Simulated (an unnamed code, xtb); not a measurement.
## CH6GeSi+: which of two structures lies lower

Structure I is a doublet given by its coordinates and structure II is the doublet with the links of `[CH3][GeH][SiH2+]`. Both are isolated ions in the gas phase, relaxed with B3LYP-D3(BJ)/def2-SVP; the shapes shown needn't be the lowest conformers.

I (Å):

```xyz
9

C    -0.8951    0.0941   -0.7707
Ge    0.5997    0.2955    2.4607
Si    0.1359   -0.9926    0.3409
H    -0.5780   -2.0900    1.0552
H     1.4834   -1.3823   -0.1305
H    -1.1687   -0.5219   -1.6477
H    -0.5706    1.1599    3.0573
H    -1.8241    0.4259   -0.2841
H    -0.3304    0.9654   -1.1341
```

Close contacts (Å): C1–Si3 1.87, Ge2–Si3 2.52, C1–H6 1.11, C1–H8 1.10, C1–H9 1.10, Ge2–H7 1.57, Si3–H4 1.49, Si3–H5 1.48.

II (Å):

```xyz
9

C    -2.9212   -1.1370    0.6185
Ge   -2.4246   -1.4704   -1.2200
Si   -0.4474   -0.7621   -2.1521
H    -3.0884   -2.1080    1.1133
H    -3.8712   -0.5775    0.6245
H    -2.1419   -0.5706    1.1444
H    -3.3770   -2.2474   -2.1361
H    -0.1482   -1.0613   -3.5685
H     0.5232   -0.0067   -1.3314
```

Energies in hartree; the thermal terms are from B3LYP-D3(BJ)/def2-SVP harmonic frequencies (ideal gas, rigid rotor, one conformer each, 298.15 K, 1 atm) and include the zero-point energy:

```
                               I            II
E, CCSD(T)/def2-SVP  −2405.472203  −2405.479842
    E, MP2/def2-SVP  −2405.416304  −2405.426115
  E, MP2/def2-TZVPP  −2405.901466  −2405.911861
  zero-point energy      0.058837      0.059259
       H(298 K) − E      0.066495      0.066790
       G(298 K) − E      0.027178      0.028127
```

Task: Correct the CCSD(T) difference for the basis set by the MP2 change, then work out ΔE, ΔE₀, ΔH and ΔG for I → II in kcal/mol (1 Eh = 627.51 kcal/mol) and the equilibrium ratio [II]/[I].

Result: 1. Differences II − I: CCSD(T) −0.007639, MP2 in the small set −0.009811, MP2 in the large set −0.010395 Eh.
2. ΔE = −0.007639 + (−0.010395 − (−0.009811)) = −0.008223 Eh = −5.16 kcal/mol.
3. ΔE₀ = ΔE + ΔZPE = −0.008223 + (+0.000422) Eh = −4.90 kcal/mol.
4. ΔH = ΔE + (+0.000295) Eh = −4.97 kcal/mol.
5. ΔG = ΔE + (+0.000949) Eh = −4.56 kcal/mol, so ΔS = (ΔH − ΔG)/T = −5.8 J/(mol K).
6. kT = 0.9442 mEh, so K = [II]/[I] = exp(−ΔG/kT) = exp(+7.70) ≈ 2.2 × 10^3.

Structure II is favoured at this temperature. An error of 1 kcal/mol in ΔG would change K by a factor of 5.4. GFN2-xTB gave ΔE the other sign. Mirror images and further conformers aren't counted.

Other levels gave ΔE = +6.9 (GFN2-xTB); −16.6 (HF/STO-3G, GFN2-xTB geometries); −7.5 (r2SCAN-D4/def2-SVP, GFN2-xTB geometries); −3.3 (B3LYP-D3(BJ)/def2-SVP); −0.7 (HF/def2-SVP); −6.2 (MP2/def2-SVP); −4.8 (CCSD(T)/def2-SVP) kcal/mol. Open shells are spin-unrestricted. The correlated steps freeze 15 core orbitals; the filled d shell of Ge is correlated, in a basis made for valence electrons. Programs: unnamed code, xtb 6.7.1.

Wall-clock times with 9 atoms in the input: unnamed code (12 runs), 0.2 to 65 s each. They ran on 2 threads of Intel Xeon 6975P-C (Granite Rapids). The hosts were shared, so the times are rough. The unnamed code was a development build.
